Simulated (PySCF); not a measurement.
Ionisation energy of Np⁸⁶⁺ by level of theory

Np⁸⁶⁺ [He] 2s2 2p3 [2p1/2^2 2p3/2^1, M_J = 3/2] → Np⁸⁷⁺ [He] 2s2 2p2 [2p1/2^2, M_J = 0], as a difference of total energies. All numbers are calculated (PySCF 2.14, the two-component X2C-1e Hamiltonian, in an even-tempered Gaussian basis (16 s from 86 bohr⁻², ratio 2.4; 14 p from 110 bohr⁻², ratio 2.4; 5 d from 360 bohr⁻², ratio 2.6; 4 f from 550 bohr⁻², ratio 2.6)). Correlated levels: nothing frozen; the 26 highest virtual spinors dropped. "Screened" scales the spin-orbit matrix elements by Boettger's factors to mimic the two-electron term; Breit and QED terms are absent.

```json
{"method": "GHF (spin-free)", "ionisation energy (eV)": "28431.5"}
{"method": "GMP2 (spin-free)", "ionisation energy (eV)": "28432.0"}
{"method": "GHF (screened spin-orbit)", "ionisation energy (eV)": "27240.0"}
{"method": "GMP2 (screened spin-orbit)", "ionisation energy (eV)": "27240.7"}
```

For this ion Breit and QED terms and the two-electron picture change, all absent here, outweigh the correlation shift from GHF to GMP2.

The spin-free rows relax to the high-spin LS determinant and lack the spin-orbit shift.

The labels give the starting determinants; with spin-orbit coupling the two ends relaxed to ⟨J²⟩ = 3.75, ⟨L²⟩ = 2.66, ⟨S²⟩ = 1.46 and ⟨J²⟩ = 0.00, ⟨L²⟩ = 1.33, ⟨S²⟩ = 1.33.

For comparison: 27210 ± 240 eV (theoretical estimate listed by NIST; NIST Atomic Spectra Database, ionization energies).
